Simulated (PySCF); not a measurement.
# Correlation energy of Zn²⁺ (zinc, charge +2)

[Ar] 3d9 4p1, one real determinant (an excited configuration). All numbers are calculated (PySCF 2.14, the spin-free X2C one-electron Hamiltonian (Gaussian nucleus), in x2c-TZVPPall with one added diffuse shell each of s, p, d, f type (7s6p5d3f1g, 80 functions)). Frozen: [Ar]; 10 electrons correlated.

| level | correlation energy (mhartree) |
| --- | --- |
| CCSD | -316.49 |
| (T) | -6.19 |
| CCSD(T) | -322.68 |

Diagnostics: T1 = 0.0079, D1 = 0.0249, largest double amplitude 0.039.

The real determinant used has ⟨L²⟩ near 8 against 12 for a pure F term, so it mixes terms.

Cost of the coupled-cluster step: of the order of 23 core-seconds, for 10 correlated electrons.

The reference is one real determinant that mixes LS terms of this configuration.
